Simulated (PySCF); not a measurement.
sulfur difluoride (F₂S), SMILES FSF. Atoms are numbered in the order given.

```xyz
3

F      0.0000    -1.2073     0.4897
S      0.0000     0.0000    -0.5509
F      0.0000     1.2073     0.4897
```
Charge 0, spin multiplicity 1.

The structure is a stationary point at ωB97X-D3(BJ)/def2-TZVP.

The numbers are results of HF/def2-TZVPD in PySCF, not measurements.

ESP charges are fitted to the potential on shells at 1.4 to 2.0 van der Waals radii. Atomic charges (e):

| atom | IAO | ESP fit | meta-Löwdin |
|---|---|---|---|
| F1 | -0.48 | -0.12 | -0.44 |
| S2 | 0.95 | 0.24 | 0.88 |
| F3 | -0.48 | -0.12 | -0.44 |
